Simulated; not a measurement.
Q: The mean radii <r> (bohr) of the occupied orbitals of an atom or ion are listed with their occupations. Calculated with a radial shooting solver on a logarithmic mesh with Libxc functionals: scalar-relativistic Kohn-Sham, PBE, spin-polarised, spherical densities, point nucleus.

orbital  occ.      <r>
1s          2  0.01455
2s          2  0.06116
2p          6  0.05640
3s          2   0.1578
3p          6   0.1611
3d         10   0.1463
4s          2   0.3438
4p          6   0.3687
4d         10   0.3842
4f         14   0.3877
5s          2   0.7314
5p          6   0.8255
5d         10   0.9954
6s          2    1.669
6p          6    2.060

Name the element and its charge. Open shells, if any, are filled with parallel spins first.

A: Z = 88, radium, charge +2: Ra2+ in [Rn]. The 1s radius gives Z: for a bare nucleus <r> = (2 gamma + 1)/(2Z) with gamma = sqrt(1 - (Z/c)^2), 0.01439 bohr for Z = 88, and screening makes it slightly larger (0.01455 here). The occupations add up to 86, and the charge is Z minus that.

Run time: the run behind this took 0.36 s of wall time on one thread (processor not recorded).
